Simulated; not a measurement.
`CN([SiH3])[SiH2]F` + `NC(O)(O)F` → `OC(O)(F)N[SiH3]` + `CN[SiH2]F`  (ligand exchange at the Si–N bond)

Gas-phase electronic energies from the program, PBE0-D4/def2-TZVP geometries. CCSD(T)/CBS adds triple-zeta CCSD(T) − MP2 to the extrapolated MP2 energy (def2 sets, frozen cores). Functionals use def2-TZVPP. B3LYP here is the variant with VWN-RPA as its local correlation; programs differ in this. One conformer a species, not always the lowest.

Q: Is it downhill or uphill in electronic energy at CCSD(T)/CBS, and by how much? (An estimate is asked.)

A: The calculation gave: Uphill: ΔE = +2.2 kcal/mol.

Q: What do these levels give: r2SCAN-D4, PBE0-D4, B3LYP-D4, r2SCAN, PBE0, MP2/def2-QZVPP? (Estimate.)

A: the program gave: r2SCAN-D4 2.0, PBE0-D4 2.1, B3LYP-D4 1.8, r2SCAN 1.9, PBE0 1.7, MP2/def2-QZVPP 2.3 kcal/mol.

Largest T1 diagnostic among the species: 0.011.

In def2-TZVPP, CCSD(T) changes the Hartree–Fock value by +1.4 kcal/mol (the triples alone add +0.3 kcal/mol) and MP2 changes it by +1.4 kcal/mol. The D4 term adds +0.9 kcal/mol with B3LYP and +0.4 kcal/mol with PBE0; it sums over pairs of atoms, weighted by their polarisabilities, and B3LYP, whose exchange is more repulsive, gets the larger term.

Wall-clock times of runs on species here (9 to 13 atoms): PBE0-D4/def2-TZVPP single point (4 runs), 2.7 to 3.8 s each on 2 to 4 threads; PBE0-D4/def2-TZVP vibrational analysis (2 runs), 1.8 to 3.2 min each on 2 threads. They ran on various AMD EPYC, Arm Neoverse and Intel Xeon processors. The hosts were shared, so the times are rough. The program was a development build.
